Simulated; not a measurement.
One start relaxed at several levels (unnamed code in def2-TZVP with def2 ECPs; correlated levels with the program's default frozen cores; PBE unrestricted, r2SCAN unrestricted, B3LYP (VWN5) unrestricted, PBE0 unrestricted, CCSD(T) unrestricted): hydrogen iodide, multiplicity 1.

```xyz
2

I      0.7589     0.0054    -0.0236
H     -0.7589    -0.0054     0.0236
```
Charge 0, spin multiplicity 1.

CCSD(T) started from a stationary point reached with PBE0/def2-TZVP with def2 ECPs. Bonds are judged by distance (1.2 times the sum of covalent radii, 1.32 for bridging hydrogen, 1.5 where pieces are held stiffly; atoms across a flat four-ring of two O, N, S or halogen bridges, and doubly bridged s-block atoms, are not joined).

| level | first stationary point | lowering from it (kcal/mol) | final structure | point group | I–H bonds (Å) | lowest mode (cm⁻¹) | rough cost (core-s, shared machine) |
|---|---|---|---|---|---|---|---|
| PBE | minimum | 0.0 | same bonds | C∞v | 1.624 | 2256 | 7 |
| r2SCAN | minimum | 0.0 | same bonds | C∞v | 1.611 | 2326 | 10 |
| B3LYP (VWN5) | minimum | 0.0 | same bonds | C∞v | 1.616 | 2298 | 10 |
| PBE0 | minimum | 0.0 | same bonds | C∞v | 1.610 | 2344 | 10 |
| CCSD(T) | minimum | 0.0 | same bonds | C∞v | … | … | 200 (from a pre-relaxed start) |

Question: Estimate the withheld CCSD(T) entries.

Answer: 
- CCSD(T), I–H bonds (Å): 1.607
- CCSD(T), lowest mode (cm⁻¹): 2338

No other multiplicity that converged ends lower. Spin–orbit coupling is left out, which matters for heavy atoms.
PBE, r2SCAN, B3LYP (VWN5), PBE0: At the end point <S²> = 0.00.
CCSD(T): At the end point <S²> of the reference = 0.00.
CCSD(T): Frozen orbitals beyond the core potentials: 4.
